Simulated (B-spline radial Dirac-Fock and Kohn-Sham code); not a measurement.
## What relativity does to the binding energies of Ra³⁶⁺

System: Ra³⁶⁺ in the configuration 1s2 2s2 2p6 3s2 3p6 3d10 4s2 4p6 4d10 4f6.

Both columns are ΔSCF binding energies of the configuration average from a radial finite-basis atomic code: non-relativistic Hartree-Fock with a point nucleus, and Dirac-Fock with a finite nucleus and the Coulomb interaction alone, averaged over the two j levels with weights 2j+1.

| shell | Hartree-Fock (eV) | Dirac-Fock (eV) | shift (eV) | shift (%) |
| --- | --- | --- | --- | --- |
| 1s | 93484.6 | 105921.8 | +12437.16 | +13.30 |
| 2s | 17288.6 | 20699.5 | +3410.95 | +19.73 |
| 2p | 16719.3 | 17895.7 | +1176.36 | +7.04 |
| 3s | 5312.6 | 6200.4 | +887.82 | +16.71 |
| 3p | 5040.0 | 5387.3 | +347.29 | +6.89 |
| 3d | 4538.7 | 4524.6 | -14.09 | -0.31 |
| 4s | 2190.4 | 2460.6 | +270.22 | +12.34 |
| 4p | 2063.9 | 2173.1 | +109.26 | +5.29 |
| 4d | 1831.6 | 1836.1 | +4.49 | +0.25 |
| 4f | 1539.6 | 1519.6 | -19.96 | -1.30 |

Relativity binds 1s, 2s, 2p, 3s, 3p, 4s, 4p, 4d more strongly, among those listed most of all 2s in relative terms, and 3d, 4f more weakly, because the contracted s and p shells screen the nucleus better.

Values without a named source are computed, but for edge energies of neutral atoms, which are taken from tables.
